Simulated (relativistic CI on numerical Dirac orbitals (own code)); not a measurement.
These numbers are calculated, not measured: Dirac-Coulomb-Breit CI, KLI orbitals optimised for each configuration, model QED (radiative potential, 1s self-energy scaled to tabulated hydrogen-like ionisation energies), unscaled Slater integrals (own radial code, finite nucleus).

The strongest absorption lines from the ground level of an ion, among the configurations computed and to levels below about 443 eV (vacuum wavelength in Å, gf): 28.921 (2.6), 29.132 (9.8), 29.187 (3.9), 29.441 (5.2), 29.447 (4.2), 29.930 (0.92), 35.956 (0.73), 36.464 (1.1).

Problem. Which ion is it?
A. Bh65+
B. Bk55+
C. Fr45+
D. No60+

Solution. B. Bk55+ has 42 electrons and the ground level 4s2.4p6.4d6 3F_4; the strongest line goes to 4s2.4p6.4d5.4f 3F°_4. The pattern of lines fixes the number of electrons, and along that sequence the line energies rise steadily with the charge (about as its square where n changes within one kind of shell, about linearly where n is kept but much faster in heavy ions where fine structure, which grows about as Z⁴, sets the gap, and irregularly where shells cross), which fixes Z. Configurations outside the model, such as inner-shell arrays, can give stronger lines. At this charge energies of transitions that change n are usually good to better than 1 %, and those within a shell (Δn = 0) to a few per cent.

LS names give the leading component of a level, which can be under half, so a name can repeat, a term be missing and a line seem to break the LS rules.

Time and hardware: the run behind this needed 2.1 s on one thread (processor not recorded).
